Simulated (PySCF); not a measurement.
Isomers of CH7GeNS. Level of theory: PBE0-D3(BJ)/def2-SVP geometry optimisation, gas phase (PySCF 2.14.0). One conformer each; no zero-point energy, no entropy. No frequencies were run at this level. Point groups hold within 0.08 Å.

Task: Rank from lowest to highest electronic energy at this level (kcal/mol).
A. `[CH3:1][S:2][GeH2:3][NH2:4]` with C1–S2–Ge3–N4 -55°, S2–Ge3–N4–H 162° and -68°
B. `[NH2:1][CH2:2][GeH2:3][SH:4]` with H–N1–C2–Ge3 165° and -75°, N1–C2–Ge3–S4 -43°, C2–Ge3–S4–H 22°
C. `[CH3:1][NH:2][GeH2:3][SH:4]` with C1–N2–Ge3–S4 55°, N2–Ge3–S4–H 70°

Result: A (0.0), C (2.2), B (7.7).

As drawn, the highest has an S–H bond, which the lowest lacks. Neighbours under 2.5 kcal/mol apart (C[S][GeH2][NH2] and C[NH][GeH2][SH]) can change places with a better method, another conformer or zero-point energy.

| SMILES | E (Eh) | E rel (kcal/mol) | dipole (D) | point group | A, B, C (MHz) |
| --- | --- | --- | --- | --- | --- |
| C[S][GeH2][NH2] | -2571.32647 | 0.0 | 2.08 | C1 | 5990, 2310, 1901 |
| C[NH][GeH2][SH] | -2571.32292 | 2.2 | 1.87 | C1 | 5304, 2299, 1742 |
| N[CH2][GeH2][SH] | -2571.31428 | 7.7 | 3.76 | C1 | 4169, 2834, 1814 |

Task: As an exercise, what shares would exp(−E/RT) give at 1000 K from these electronic energies alone (no entropy, no degeneracies)?

Result: RT = 1.987 kcal/mol: C[S][GeH2][NH2] 74.3 %, C[NH][GeH2][SH] 24.2 %, N[CH2][GeH2][SH] 1.6 %.

Time and hardware: 3 timed runs behind this (PBE0-D3(BJ)/def2-SVP geometry optimisation; inputs of 11 atoms) took 30 to 39 s of wall time each, on one thread of Arm Neoverse V2 (where recorded). Some hosts were shared, so the times are rough.
